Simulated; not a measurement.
Molecule: N2O2 (charge 0, singlet). 
Geometry from a B3LYP-D3(BJ)/def2-TZVP optimisation:
```
N
O 1 1.1464
N 1 1.9797 2 101.09
O 3 1.1464 1 101.09 2 0.00
```
Charge 0, spin multiplicity 1.

Computed values are from the program. Cores are frozen in the correlated levels unless marked. UHF or UKS for open shells. No spin-orbit coupling. No relativistic terms. CBS marks a two-point X^-3 extrapolation of the correlation energy; Hartree-Fock from the larger set.

The Hartree-Fock reference is unstable (checked in the largest basis), which strains HF and MP2. 

**Question.** What is the atomisation energy De at CCSD(T)/CBS(cc-pVTZ,cc-pVQZ)?

**Answer.** 303.3 kcal/mol.

**Question.** What is the total energy at CCSD(T)/CBS(cc-pVTZ,cc-pVQZ)?

**Answer.** -259.5509 Eh.

**Question.** What is the T1 diagnostic at CCSD/cc-pVQZ?

**Answer.** 0.019.

**Question.** What is the dipole moment at CCSD(T)/aug-cc-pVDZ?

**Answer.** 0.05 D.
